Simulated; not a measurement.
**Nudged elastic band run: C$_{2}$H$_{7}$AlClF**

input.yaml

```yaml
crystal:
  periodic: [false, false, false]
  atoms:
    - { symbol: Al, position_ang: [0.010978, 0.107072, -0.082769] }
    - { symbol: F, position_ang: [0.005834, -0.088314, 1.6321] }
    - { symbol: C, position_ang: [1.754801, -0.081996, -0.920602] }
    - { symbol: H, position_ang: [1.970834, -1.141242, -1.143147] }
    - { symbol: H, position_ang: [1.812377, 0.463975, -1.876513] }
    - { symbol: H, position_ang: [2.564678, 0.285973, -0.270974] }
    - { symbol: C, position_ang: [-1.742484, -0.019261, -0.912743] }
    - { symbol: H, position_ang: [-2.073813, -1.07162, -0.965404] }
    - { symbol: H, position_ang: [-2.504987, 0.531084, -0.337225] }
    - { symbol: H, position_ang: [-1.745891, 0.373648, -1.943166] }
    - { symbol: Cl, position_ang: [0.072539, 2.610234, 0.850518] }
    - { symbol: H, position_ang: [0.045331, 1.630648, 1.738627] }
basis:
  gaussian: { orbitals: def2-SVP }
hamiltonian:
  xc: pbe0
  dispersion: d4
neb:
  order_check: false
  images: 5
  f_tol: 0.03
  max_iterations: 60
  final_atoms:
    - { symbol: Al, position_ang: [0.01991828, 0.57269842, -0.27804873] }
    - { symbol: F, position_ang: [0.00716723, 0.0978163, 1.70646931] }
    - { symbol: C, position_ang: [1.75042115, -0.03845707, -0.91897028] }
    - { symbol: H, position_ang: [1.79126285, -1.13590354, -1.01759431] }
    - { symbol: H, position_ang: [1.96315266, 0.38126673, -1.91694366] }
    - { symbol: H, position_ang: [2.57274434, 0.27354625, -0.25574354] }
    - { symbol: C, position_ang: [-1.7377342, 0.0325578, -0.9091172] }
    - { symbol: H, position_ang: [-1.86261913, -1.06300593, -0.88183893] }
    - { symbol: H, position_ang: [-2.54930597, 0.48119785, -0.31455474] }
    - { symbol: H, position_ang: [-1.88956994, 0.34528682, -1.95628427] }
    - { symbol: Cl, position_ang: [0.06999784, 2.60512347, 0.61715118] }
    - { symbol: H, position_ang: [0.03476189, 1.04807389, 1.89417717] }
  initial_path:
    images:
      - { positions_ang: [[0.010978, 0.107072, -0.082769], [0.005834, -0.088314, 1.6321], [1.754801, -0.081996, -0.920602], [1.970834, -1.141242, -1.143147], [1.812377, 0.463975, -1.876513], [2.564678, 0.285973, -0.270974], [-1.742484, -0.019261, -0.912743], [-2.073813, -1.07162, -0.965404], [-2.504987, 0.531084, -0.337225], [-1.745891, 0.373648, -1.943166], [0.072539, 2.610234, 0.850518], [0.045331, 1.630648, 1.738627]] }
      - { positions_ang: [[0.0072991, 0.07298036, -0.05383809], [0.00465648, -0.04812216, 1.76934583], [1.73813351, -0.05837818, -0.94134272], [1.99141417, -1.11417978, -1.1418634], [1.73090392, 0.47060547, -1.90661533], [2.53509143, 0.36853769, -0.31371526], [-1.73072103, -0.01476912, -0.9348115], [-2.13873382, -1.0251582, -0.88913738], [-2.43988233, 0.64702069, -0.45306167], [-1.66615329, 0.25910354, -1.98546469], [0.08769021, 2.54463582, 0.82345519], [0.05049866, 1.49792489, 1.79575102]] }
      - { positions_ang: [[0.0036202, 0.03888871, -0.02490718], [0.00347896, -0.00793033, 1.90659166], [1.72146601, -0.03476036, -0.96208345], [2.01199434, -1.08711755, -1.1405798], [1.64943084, 0.47723595, -1.93671765], [2.50550487, 0.45110238, -0.35645651], [-1.71895805, -0.01027725, -0.95688], [-2.20365464, -0.97869641, -0.81287077], [-2.37477765, 0.76295737, -0.56889835], [-1.58641559, 0.14455907, -2.02776338], [0.10284141, 2.47903764, 0.79639238], [0.05566631, 1.36520177, 1.85287505]] }
      - { positions_ang: [[-5.87e-05, 0.00479707, 0.00402373], [0.00230143, 0.03226151, 2.04383748], [1.70479852, -0.01114253, -0.98282417], [2.0325745, -1.06005533, -1.1392962], [1.56795776, 0.48386642, -1.96681998], [2.4759183, 0.53366707, -0.39919777], [-1.70719508, -0.00578537, -0.9789485], [-2.26857547, -0.93223461, -0.73660415], [-2.30967298, 0.87889406, -0.68473502], [-1.50667788, 0.03001461, -2.07006208], [0.11799262, 2.41343945, 0.76932957], [0.06083397, 1.23247866, 1.90999907]] }
      - { positions_ang: [[0.00660029, 0.19409752, -0.09000042], [0.00392337, 0.0541131, 1.93138143], [1.72000606, -0.02024738, -0.96153954], [1.95213729, -1.08533806, -1.0987289], [1.69968939, 0.44966652, -1.95019454], [2.50819365, 0.44696013, -0.35137969], [-1.71737478, 0.00699569, -0.9556714], [-2.13325669, -0.97582505, -0.78501574], [-2.38955065, 0.74632866, -0.56134159], [-1.63430857, 0.13510535, -2.03213614], [0.10199436, 2.47733412, 0.71860344], [0.05214328, 1.1710104, 1.9047251]] }
      - { positions_ang: [[0.01325928, 0.38339797, -0.18402457], [0.0055453, 0.0759647, 1.81892537], [1.73521361, -0.02935222, -0.94025491], [1.87170007, -1.1106208, -1.05816161], [1.83142103, 0.41546663, -1.9335691], [2.540469, 0.36025319, -0.30356161], [-1.72755449, 0.01977675, -0.9323943], [-1.99793791, -1.01941549, -0.83342734], [-2.46942831, 0.61376325, -0.43794816], [-1.76193926, 0.24019609, -1.9942102], [0.0859961, 2.5412288, 0.66787731], [0.04345259, 1.10954214, 1.89945113]] }
      - { positions_ang: [[0.01991828, 0.57269842, -0.27804873], [0.00716723, 0.0978163, 1.70646931], [1.75042115, -0.03845707, -0.91897028], [1.79126285, -1.13590354, -1.01759431], [1.96315266, 0.38126673, -1.91694366], [2.57274434, 0.27354625, -0.25574354], [-1.7377342, 0.0325578, -0.9091172], [-1.86261913, -1.06300593, -0.88183893], [-2.54930597, 0.48119785, -0.31455474], [-1.88956994, 0.34528682, -1.95628427], [0.06999784, 2.60512347, 0.61715118], [0.03476189, 1.04807389, 1.89417717]] }
```

Command:

```bash
$ dft run input.yaml --threads 4 --pin off --max-ram 5120MiB --backend cpu --events-out ev --progress --plain --runs-dir out
```

Output, in part (warnings, iteration lines, the closing report on the highest movable image, with atoms numbered from 0):

```
NEB end point (image 0): max|allowed force component| = 2.663e-2 eV/Å (the criterion of neb.relax_end_points is 1.000e-2)
NEB end point (image 6): max|allowed force component| = 8.154e-3 eV/Å (the criterion of neb.relax_end_points is 1.000e-2)
NEB iter   1: max|band force component| = 2.113e0 eV/Å  barrier→ = 0.7158 eV  barrier← = 0.8451 eV  Δτ_max = 0.2000 Å  (182 SCF iters)
NEB iter   2: max|band force component| = 8.857e-1 eV/Å  barrier→ = 0.1786 eV  barrier← = 0.3079 eV  Δτ_max = 0.2000 Å  (138 SCF iters)
NEB iter   3: max|band force component| = 6.949e-1 eV/Å  barrier→ = 0.0698 eV  barrier← = 0.1991 eV  Δτ_max = 0.0840 Å  (137 SCF iters)
NEB iter   4: max|band force component| = 3.346e-1 eV/Å  barrier→ = 0.0564 eV  barrier← = 0.1857 eV  CI = image 2  Δτ_max = 0.2000 Å  (139 SCF iters)
NEB iter   5: max|band force component| = 1.466e0 eV/Å  barrier→ = 0.0543 eV  barrier← = 0.1836 eV  CI = image 2  Δτ_max = 0.1013 Å  (136 SCF iters)
NEB iter   6: max|band force component| = 5.496e-1 eV/Å  barrier→ = 0.0534 eV  barrier← = 0.1827 eV  CI = image 2  Δτ_max = 0.1974 Å  (140 SCF iters)
NEB iter   7: max|band force component| = 1.098e0 eV/Å  barrier→ = 0.0514 eV  barrier← = 0.1807 eV  CI = image 2  Δτ_max = 0.0986 Å  (135 SCF iters)
NEB iter   8: max|band force component| = 2.258e-1 eV/Å  barrier→ = 0.0493 eV  barrier← = 0.1786 eV  CI = image 2  Δτ_max = 0.0859 Å  (137 SCF iters)
NEB iter   9: max|band force component| = 1.115e-1 eV/Å  barrier→ = 0.0474 eV  barrier← = 0.1767 eV  CI = image 2  Δτ_max = 0.0801 Å  (136 SCF iters)
NEB iter  10: max|band force component| = 1.406e-1 eV/Å  barrier→ = 0.0458 eV  barrier← = 0.1751 eV  CI = image 2  Δτ_max = 0.0401 Å  (132 SCF iters)
NEB iter  11: max|band force component| = 1.702e-1 eV/Å  barrier→ = 0.0451 eV  barrier← = 0.1744 eV  CI = image 2  Δτ_max = 0.0201 Å  (138 SCF iters)
NEB iter  12: max|band force component| = 1.942e-1 eV/Å  barrier→ = 0.0447 eV  barrier← = 0.1741 eV  CI = image 2  Δτ_max = 0.0100 Å  (135 SCF iters)
NEB iter  13: max|band force component| = 6.011e-2 eV/Å  barrier→ = 0.0446 eV  barrier← = 0.1739 eV  CI = image 2  Δτ_max = 0.0200 Å  (124 SCF iters)
NEB iter  14: max|band force component| = 3.872e-2 eV/Å  barrier→ = 0.0443 eV  barrier← = 0.1736 eV  CI = image 2  Δτ_max = 0.0200 Å  (136 SCF iters)
NEB iter  15: max|band force component| = 3.416e-2 eV/Å  barrier→ = 0.0441 eV  barrier← = 0.1734 eV  CI = image 2  Δτ_max = 0.0200 Å  (134 SCF iters)
NEB iter  16: max|band force component| = 3.766e-2 eV/Å  barrier→ = 0.0438 eV  barrier← = 0.1731 eV  CI = image 2  Δτ_max = 0.0100 Å  (136 SCF iters)
NEB iter  17: max|band force component| = 3.491e-2 eV/Å  barrier→ = 0.0437 eV  barrier← = 0.1730 eV  CI = image 2  Δτ_max = 0.0100 Å  (113 SCF iters)
NEB iter  18: max|band force component| = 3.553e-2 eV/Å  barrier→ = 0.0436 eV  barrier← = 0.1729 eV  CI = image 2  Δτ_max = 0.0200 Å  (113 SCF iters)
NEB iter  19: max|band force component| = 3.630e-2 eV/Å  barrier→ = 0.0435 eV  barrier← = 0.1728 eV  CI = image 2  Δτ_max = 0.0100 Å  (130 SCF iters)
NEB iter  20: max|band force component| = 8.895e-2 eV/Å  barrier→ = 0.0434 eV  barrier← = 0.1727 eV  CI = image 2  Δτ_max = 0.0050 Å  (110 SCF iters)
NEB iter  21: max|band force component| = 3.599e-2 eV/Å  barrier→ = 0.0434 eV  barrier← = 0.1727 eV  CI = image 2  Δτ_max = 0.0100 Å  (107 SCF iters)
NEB iter  22: max|band force component| = 3.522e-2 eV/Å  barrier→ = 0.0433 eV  barrier← = 0.1726 eV  CI = image 2  Δτ_max = 0.0200 Å  (106 SCF iters)
NEB iter  23: max|band force component| = 3.298e-2 eV/Å  barrier→ = 0.0432 eV  barrier← = 0.1725 eV  CI = image 2  Δτ_max = 0.0200 Å  (139 SCF iters)
NEB iter  24: max|band force component| = 1.190e-1 eV/Å  barrier→ = 0.0431 eV  barrier← = 0.1724 eV  CI = image 2  Δτ_max = 0.0100 Å  (140 SCF iters)
NEB iter  25: max|band force component| = 3.208e-2 eV/Å  barrier→ = 0.0431 eV  barrier← = 0.1724 eV  CI = image 2  Δτ_max = 0.0200 Å  (119 SCF iters)
NEB iter  26: max|band force component| = 3.033e-2 eV/Å  barrier→ = 0.0431 eV  barrier← = 0.1724 eV  CI = image 2  Δτ_max = 0.0200 Å  (135 SCF iters)
NEB iter  27: max|band force component| = 7.086e-2 eV/Å  barrier→ = 0.0431 eV  barrier← = 0.1724 eV  CI = image 2  Δτ_max = 0.0100 Å  (129 SCF iters)
NEB iter  28: max|band force component| = 1.155e-1 eV/Å  barrier→ = 0.0431 eV  barrier← = 0.1724 eV  CI = image 2  Δτ_max = 0.0050 Å  (111 SCF iters)
NEB iter  29: max|band force component| = 3.140e-2 eV/Å  barrier→ = 0.0431 eV  barrier← = 0.1724 eV  CI = image 2  Δτ_max = 0.0100 Å  (107 SCF iters)
NEB iter  30: max|band force component| = 2.007e-2 eV/Å  barrier→ = 0.0431 eV  barrier← = 0.1724 eV  CI = image 2  Δτ_max = 0.0000 Å  (235 SCF iters)
Total energy: -24005.53411297 eV, -882.1871071162 hartree
Atom 0 at     0.013794     0.292354    -0.139545 Å, force    -0.000003    -0.000203     0.000257 eV/Å
Atom 1 at     0.007656     0.102039     1.663425 Å, force     0.000016     0.000240    -0.000290 eV/Å
Atom 2 at     1.761485    -0.076894    -0.900099 Å, force     0.000025     0.000104    -0.000010 eV/Å
Atom 3 at     1.917177    -1.160518    -1.036898 Å, force    -0.000051     0.000011     0.000069 eV/Å
Atom 4 at     1.876406     0.391597    -1.891524 Å, force     0.000019    -0.000031    -0.000018 eV/Å
Atom 5 at     2.575345     0.296066    -0.258479 Å, force     0.000031     0.000020    -0.000019 eV/Å
Atom 6 at    -1.746795    -0.000048    -0.903767 Å, force    -0.000053     0.000091    -0.000003 eV/Å
Atom 7 at    -1.950039    -1.075903    -1.039515 Å, force     0.000059     0.000019     0.000041 eV/Å
Atom 8 at    -2.544777     0.409481    -0.264503 Å, force    -0.000019     0.000010    -0.000017 eV/Å
Atom 9 at    -1.838608     0.471690    -1.896057 Å, force    -0.000015    -0.000006    -0.000011 eV/Å
Atom 10 at     0.062625     2.561420     0.783530 Å, force    -0.000011    -0.000198     0.000119 eV/Å
Atom 11 at     0.035929     1.388916     1.652134 Å, force     0.000002    -0.000056    -0.000119 eV/Å
Dipole moment:    -0.001443    -0.071617    -0.113652 e Å
```

The forces met the threshold. A vibrational analysis at the climbing image gives one clearly imaginary mode, 354i cm⁻¹: a first-order saddle point. The orbitals stay closed-shell, which can raise the energy where a bond breaks towards radicals; this wasn't checked here.

Final band (atoms are numbered from 1 in the order of the input):

| image | path coordinate (Å) | energy (kcal/mol) | Cl11–H12 (Å) | F2–H12 (Å) |
| --- | --- | --- | --- | --- |
| 0 | 0.00 | 0.0 | 1.32 | 1.72 |
| 1 | 0.27 | 0.1 | 1.34 | 1.59 |
| 2 | 0.54 | 1.0 | 1.46 | 1.29 |
| 3 | 0.75 | -0.4 | 1.64 | 1.09 |
| 4 | 0.95 | -2.4 | 1.84 | 1.00 |
| 5 | 1.15 | -3.0 | 1.99 | 0.97 |
| 6 | 1.35 | -3.0 | 2.01 | 0.97 |

The run took 2.3 min on 4 threads of Intel(R) Xeon(R) 6975P-C (Granite Rapids), on a shared host, peak memory 0.28 GiB.
